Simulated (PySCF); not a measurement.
Dipole moment and polarisability of Ti(C5H4Me)(NH2)3

Compound: Ti(C5H4Me)(NH2)3, C₆H₁₃N₃Ti (singlet state).
Cartesian coordinates in Å at the PBE0-D3(BJ)/def2-SVP level; atoms count from 1:
```xyz
23
C6H13N3Ti angstrom
Ti    -0.1219    0.3852   -0.7861
C      0.2321   -0.7108    1.3021
C      0.7225   -2.1220    1.3196
C      1.0211    0.4621    1.3027
C      0.1596    1.5874    1.2517
C     -1.1718    1.1142    1.2480
C     -1.1290   -0.2965    1.2586
H      0.1411   -2.7445    0.6247
H      0.6414   -2.5605    2.3279
H      1.7786   -2.1796    1.0185
H      2.1093    0.4940    1.2984
H      0.4734    2.6297    1.2068
H     -2.0697    1.7257    1.1799
H     -1.9896   -0.9641    1.2252
N      1.5803    0.3275   -1.6050
H      1.8037    0.9762   -2.3544
H      2.4269   -0.1340   -1.2862
N     -0.9453    1.8613   -1.6263
H     -1.1079    2.7961   -1.2657
H     -1.4929    1.7182   -2.4708
N     -0.9531   -1.1223   -1.5751
H     -0.4949   -1.5932   -2.3497
H     -1.7566   -1.6604   -1.2666
```

Level: PBE0/def2-SVPD (PySCF), static field, nuclei fixed, core orbitals frozen in the response. The polarisability tensor in these axes (au):

```
x   123.50  -3.86   0.88
y    -3.86 134.19  -4.69
z     0.88  -4.69 127.89
```

Problem. Diagonalise the tensor; give its mean and Δα, where Δα² is half the sum of the squared differences of the eigenvalues.

Solution. Principal values 122.16, 125.69 and 137.72 au; mean 128.53 au = 19.05 Å³ = 21.19 × 10⁻⁴⁰ C²·m²/J; Δα = 14.13 au (11 % of the mean).

Problem. What is the dipole moment, and where does it point?

Solution. (0.08, -0.23, 0.04) D, 0.24 D in size, pointing from the negative to the positive side. Measured along this direction, the outermost atoms are H19 at the negative end and H9 at the positive end.

Problem. Find the Langevin capture rate constant for NO+ (29.998 u) meeting this molecule (175.059 u), k = 2.342 × 10⁻⁹ cm³/s × √(α in Å³ / reduced mass in u).

Solution. The reduced mass is 25.61 u, so k = 2.02 × 10⁻⁹ cm³/s.

Problem. Along which axes do the principal values lie, and how far do the nuclei extend along each?

Solution. Largest value along (-0.26, 0.86, -0.43), where the nuclei span 6.64 Å; middle along (-0.28, 0.36, 0.89), 4.78 Å; least along (0.92, 0.35, 0.15), 4.71 Å. 

Problem. Rayleigh depolarisation ratio (linearly polarised light, static tensor)?

Solution. ρ = 3Δα²/(45ᾱ² + 4Δα²) = 599.2/(743357 + 799.0) = 0.000805.

Problem. In TDDFT the mean static polarisability is Σ f/ω² over all singlet excitations (ω in hartree). How much of it do the 15 lowest give? Their energies (eV) and oscillator strengths: 4.39, 0.0019; 4.43, 0.0033; 4.49, 0.0097; 4.52, 0.0049; 4.57, 0.0107; 4.63, 0.0143; 4.80, 0.0177; 4.84, 0.0637; 4.91, 0.0526; 5.28, 0.0078; 5.38, 0.0200; 5.41, 0.0050; 5.58, 0.0119; 5.62, 0.0114; 5.62, 0.0264.

Solution. They add up to 7.82 au, 6.1 % of the 128.53 au; the largest single term is 2.02 au, from the state at 4.84 eV. Terms in order: 0.07, 0.12, 0.36, 0.18, 0.38, 0.49, 0.57, 2.02, 1.61, 0.21, 0.51, 0.13, 0.28, 0.27, 0.62 au. Higher excitations give the rest. The strengths listed sum to 0.261.

Problem. Orientational against electronic polarisability at 500 K (dilute gas, rigid molecules)?

Solution. In Gaussian units μ²/3kT = 0.29 Å³ against 19.05 Å³, a ratio of 0.02; the Debye molar polarisation (4π/3)N_A(α + μ²/3kT) is 48.8 cm³/mol, leaving out the vibrational part.

Isolated species at its PBE0-D3(BJ)/def2-SVP geometry, gas phase.

The TDDFT PBE0/def2-SVPD run behind this (23 atoms in its input) took 54 s on 2 threads of AMD EPYC 9R45, with a peak memory of 2 GiB. The host was shared with other jobs.
